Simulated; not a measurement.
Trend from Ac to Lr: ionisation energy by Delta-SCF between NIST ground configurations, and size. Calculated with a radial shooting solver on a logarithmic mesh with Libxc functionals: Dirac Kohn-Sham, LDA (Slater exchange, Perdew-Wang correlation), spin-unpolarised, spherical densities, finite nucleus; open shells fill j = l - 1/2 first; Fermi nuclear charge, rms radius of each element as measured or else 0.836 A^(1/3) + 0.57 fm.

species      configuration  configuration of the ion  IE (eV)  NIST (eV)       kind  -e(HOMO) (eV)  outermost  <r> outermost (bohr)  r at 0.001 e/bohr^3 (bohr)
Ac            [Rn] 6d1 7s2                  [Rn] 7s2    5.497      5.380       exp.  2.538 (6d3/2)      7s1/2                  4.33                        5.52
Th            [Rn] 6d2 7s2              [Rn] 6d1 7s2    6.583      6.307       exp.  3.392 (6d3/2)      7s1/2                  4.07                        5.45
Pa        [Rn] 5f2 6d1 7s2              [Rn] 5f2 7s2    5.810        5.9  semi-emp.  2.541 (5f5/2)      7s1/2                  4.13                        5.40
U         [Rn] 5f3 6d1 7s2              [Rn] 5f3 7s2    5.852      6.194       exp.  2.677 (6d3/2)      7s1/2                  4.06                        5.35
Np        [Rn] 5f4 6d1 7s2          [Rn] 5f4 6d1 7s1    6.961      6.266       exp.  2.632 (6d3/2)      7s1/2                  3.99                        5.31
Pu            [Rn] 5f6 7s2              [Rn] 5f6 7s1    6.539      6.026       exp.  2.248 (5f5/2)      7s1/2                  4.10                        5.22
Am            [Rn] 5f7 7s2              [Rn] 5f7 7s1    6.619      5.974       exp.  1.799 (5f7/2)      7s1/2                  4.04                        5.18
Cm        [Rn] 5f7 6d1 7s2              [Rn] 5f7 7s2    5.758      5.992       exp.  2.423 (6d3/2)      7s1/2                  3.82                        5.19
Bk            [Rn] 5f9 7s2              [Rn] 5f9 7s1    6.774      6.198       exp.  2.793 (5f7/2)      7s1/2                  3.94                        5.10
Cf           [Rn] 5f10 7s2             [Rn] 5f10 7s1    6.850      6.282       exp.  3.249 (5f7/2)      7s1/2                  3.90                        5.06
Es           [Rn] 5f11 7s2             [Rn] 5f11 7s1    6.928      6.368       exp.  3.677 (5f7/2)      7s1/2                  3.85                        5.03
Fm           [Rn] 5f12 7s2             [Rn] 5f12 7s1    7.006        6.5  semi-emp.  4.081 (5f7/2)      7s1/2                  3.80                        5.00
Md           [Rn] 5f13 7s2             [Rn] 5f13 7s1    7.085        6.6  semi-emp.  4.304 (7s1/2)      7s1/2                  3.76                        4.96
No           [Rn] 5f14 7s2             [Rn] 5f14 7s1    7.166      6.626       exp.  4.351 (7s1/2)      7s1/2                  3.72                        4.93
Lr       [Rn] 5f14 7s2 7p1             [Rn] 5f14 7s2    4.873       4.96       exp.  2.505 (7p1/2)      7p1/2                  4.44                        5.19

Reference values: NIST Atomic Spectra Database (exp. = measured, semi-emp. = semi-empirical, theory = theoretical value adopted there). Spin polarisation and multiplet splitting are left out, so open shells lie too high by an amount that depends on their filling.

Beside tabulated values, note that spin-unpolarised runs miss the spin-polarisation part of the exchange energy of open shells.

Time and hardware: 30 timed runs behind this needed 0.18 to 0.24 s of wall time each (median 0.22 s), on one thread (processor not recorded).
